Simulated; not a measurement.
**Which is lower?**

The two ends of one reaction step of CH4BClFN, closed shell (PBE0-D4/def2-TZVP).

A:

```csv
atom,x (Å),y (Å),z (Å)
B1,-1.3417,-0.1398,1.0173
Cl2,0.5985,-2.6053,-0.8648
N3,-0.3894,0.2827,0.3450
C4,0.6214,1.0055,-0.3260
H5,0.1273,-1.5149,-0.3325
F6,-2.3195,-0.6396,1.6973
H7,1.6140,0.6616,-0.0231
H8,0.5489,2.0732,-0.1044
H9,0.5406,0.8764,-1.4087
```

B:

```tsv
atom	x (Å)	y (Å)	z (Å)
B1	-0.7940	-0.9749	0.4643
Cl2	-1.0454	-2.7239	0.3889
N3	0.2370	-0.3749	-0.2417
C4	0.5410	1.0383	-0.2586
H5	0.8388	-0.9588	-0.7975
F6	-1.6227	-0.2565	1.2171
H7	1.5468	1.2343	0.1231
H8	-0.1708	1.5670	0.3738
H9	0.4694	1.4493	-1.2694
```

Basis: def2-TZVPP; cores frozen in the correlated methods. B3LYP uses VWN-RPA correlation.

Which structure is lower at CCSD(T), and by how much? (An estimate is asked for; the value comes from the calculation.)

By the calculation: B, by 2.652 eV (electronic energy, against the other). By their contacts, A is a complex of CH₃BFN ([CH3][N][B][F]) + HCl and B is CH₄BClFN ([CH3][NH][B]([F])[Cl]).

All methods give the same order:

| method | E(B) − E(A) (eV) |
| --- | --- |
| SPW92 | -2.739 |
| PBE-D4 | -2.552 |
| BLYP-D4 | -2.364 |
| r2SCAN-D4 | -2.712 |
| B97M-V | -2.679 |
| PBE0-D4 | -2.728 |
| B3LYP-D4 | -2.531 |
| r2SCAN0-D4 | -2.816 |
| BHLYP-D4 | -2.732 |
| CAM-B3LYP-D4 | -2.638 |
| wB97X-V | -2.761 |
| wB97M-V | -2.691 |
| B2PLYP | -2.565 |
| PBE-QIDH | -2.798 |
| RPA on PBE | -2.616 |
| HF | -2.792 |
| MP2 | -2.618 |
| CCSD | -2.684 |
| CCSD(T) | -2.652 |

The T1 diagnostic stays at or below 0.012.

Labels in which every atom is bracketed show which atoms are joined, not bond orders.

For scale, one of the runs: CCSD(T)/def2-TZVPP, 222 basis functions (an equivalent command: `dft run in.yaml --threads 4`). Hardware: 4 CPU threads, shared host. Wall time 110 s; peak host memory 3.6 GiB.
